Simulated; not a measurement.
Born–Oppenheimer molecular dynamics of Cl₂FGeH (5 atoms, charge 0, multiplicity 1). It goes on from the last frame of an earlier run, with new velocities.

Computed with an electronic-structure code, RKS B3LYP/def2-SVP.

* ensemble: NVT, Langevin thermostat
* time step: 0.5 fs
* steps asked: 150
* set temperature: 400 K
* friction: 0.001 /fs
* seed: 871251

Frames 1 fs apart, positions in Å, forces in eV/Å.

Velocities at 15.0 fs (Å/ps):

```
Ge 1.89 0.71 2.01
F -4.53 0.02 0.07
Cl -0.44 -4.56 -3.67
Cl -0.89 3.12 -0.60
H 46.59 -23.26 -24.10
```

```xyz
5
Properties=species:S:1:pos:R:3:forces:R:3 time_fs=15.0 energy_less_start_eV=-0.103 T=473
Ge -0.096 0.266 -0.360 0.69 1.12 1.83
F -0.341 0.106 1.401 -0.42 0.20 -1.31
Cl 2.039 0.187 -0.349 0.41 0.12 -0.30
Cl -0.714 2.287 -1.000 0.05 -1.11 0.24
H -0.532 -0.986 -1.042 -0.72 -0.33 -0.46
5
Properties=species:S:1:pos:R:3:forces:R:3 time_fs=16.0 energy_less_start_eV=-0.091 T=448
Ge -0.094 0.267 -0.358 0.57 0.78 1.54
F -0.345 0.106 1.400 -0.43 0.19 -1.29
Cl 2.039 0.183 -0.353 0.48 0.16 -0.26
Cl -0.715 2.290 -1.000 0.05 -1.16 0.26
H -0.489 -1.011 -1.068 -0.67 0.03 -0.24
5
Properties=species:S:1:pos:R:3:forces:R:3 time_fs=17.0 energy_less_start_eV=-0.070 T=419
Ge -0.092 0.268 -0.355 0.45 0.42 1.20
F -0.349 0.107 1.399 -0.43 0.17 -1.26
Cl 2.039 0.178 -0.357 0.55 0.19 -0.23
Cl -0.716 2.293 -1.001 0.06 -1.19 0.28
H -0.453 -1.034 -1.097 -0.62 0.41 0.01
5
Properties=species:S:1:pos:R:3:forces:R:3 time_fs=18.0 energy_less_start_eV=-0.041 T=368
Ge -0.090 0.268 -0.353 0.36 0.12 0.88
F -0.354 0.107 1.397 -0.43 0.16 -1.21
Cl 2.039 0.174 -0.361 0.61 0.21 -0.19
Cl -0.716 2.296 -1.001 0.07 -1.22 0.29
H -0.423 -1.052 -1.127 -0.60 0.73 0.23
5
Properties=species:S:1:pos:R:3:forces:R:3 time_fs=19.0 energy_less_start_eV=-0.012 T=317
Ge -0.088 0.269 -0.350 0.29 -0.09 0.59
F -0.359 0.108 1.395 -0.43 0.14 -1.15
Cl 2.039 0.170 -0.365 0.65 0.23 -0.16
Cl -0.717 2.299 -1.001 0.08 -1.24 0.31
H -0.399 -1.064 -1.154 -0.59 0.96 0.41
5
Properties=species:S:1:pos:R:3:forces:R:3 time_fs=20.0 energy_less_start_eV=0.010 T=286
Ge -0.086 0.270 -0.348 0.26 -0.20 0.34
F -0.364 0.108 1.393 -0.43 0.12 -1.07
Cl 2.039 0.166 -0.369 0.69 0.25 -0.13
Cl -0.717 2.301 -1.001 0.09 -1.26 0.32
H -0.380 -1.068 -1.177 -0.60 1.09 0.54
5
Properties=species:S:1:pos:R:3:forces:R:3 time_fs=21.0 energy_less_start_eV=0.018 T=278
Ge -0.084 0.271 -0.345 0.24 -0.20 0.14
F -0.369 0.109 1.390 -0.43 0.10 -0.98
Cl 2.040 0.161 -0.373 0.71 0.26 -0.10
Cl -0.717 2.303 -1.001 0.10 -1.28 0.34
H -0.367 -1.062 -1.195 -0.62 1.12 0.60
5
Properties=species:S:1:pos:R:3:forces:R:3 time_fs=22.0 energy_less_start_eV=0.007 T=294
Ge -0.082 0.272 -0.342 0.24 -0.09 -0.01
F -0.374 0.110 1.386 -0.44 0.08 -0.87
Cl 2.041 0.157 -0.376 0.73 0.27 -0.07
Cl -0.718 2.305 -1.002 0.11 -1.29 0.35
H -0.360 -1.045 -1.208 -0.65 1.03 0.60
5
Properties=species:S:1:pos:R:3:forces:R:3 time_fs=23.0 energy_less_start_eV=-0.018 T=334
Ge -0.080 0.273 -0.339 0.27 0.12 -0.10
F -0.380 0.111 1.382 -0.44 0.06 -0.74
Cl 2.043 0.153 -0.380 0.73 0.27 -0.05
Cl -0.718 2.306 -1.002 0.13 -1.29 0.37
H -0.359 -1.018 -1.215 -0.69 0.85 0.52
5
Properties=species:S:1:pos:R:3:forces:R:3 time_fs=24.0 energy_less_start_eV=-0.050 T=395
Ge -0.078 0.275 -0.336 0.31 0.44 -0.12
F -0.386 0.112 1.377 -0.44 0.04 -0.60
Cl 2.044 0.149 -0.383 0.73 0.26 -0.03
Cl -0.718 2.307 -1.001 0.15 -1.29 0.39
H -0.363 -0.982 -1.217 -0.75 0.55 0.36
5
Properties=species:S:1:pos:R:3:forces:R:3 time_fs=25.0 energy_less_start_eV=-0.081 T=452
Ge -0.076 0.276 -0.333 0.38 0.85 -0.09
F -0.392 0.113 1.372 -0.44 0.02 -0.44
Cl 2.046 0.145 -0.387 0.71 0.25 -0.01
Cl -0.718 2.308 -1.001 0.17 -1.29 0.40
H -0.375 -0.941 -1.215 -0.81 0.17 0.13
5
Properties=species:S:1:pos:R:3:forces:R:3 time_fs=26.0 energy_less_start_eV=-0.104 T=467
Ge -0.074 0.277 -0.330 0.46 1.28 -0.02
F -0.398 0.114 1.367 -0.45 -0.01 -0.27
Cl 2.048 0.141 -0.390 0.68 0.24 0.00
Cl -0.718 2.308 -1.001 0.19 -1.27 0.42
H -0.395 -0.899 -1.212 -0.88 -0.24 -0.13
```

Of the whole run (75 fs, mean temperature of the second half 421 K): A run of 0.075 ps of so small a system gives no equilibrium averages.

Time of the run: 4.9 min on 1 thread of Intel(R) Xeon(R) Platinum 8488C (Sapphire Rapids), with other jobs on the host, peak memory 0.2 GiB.
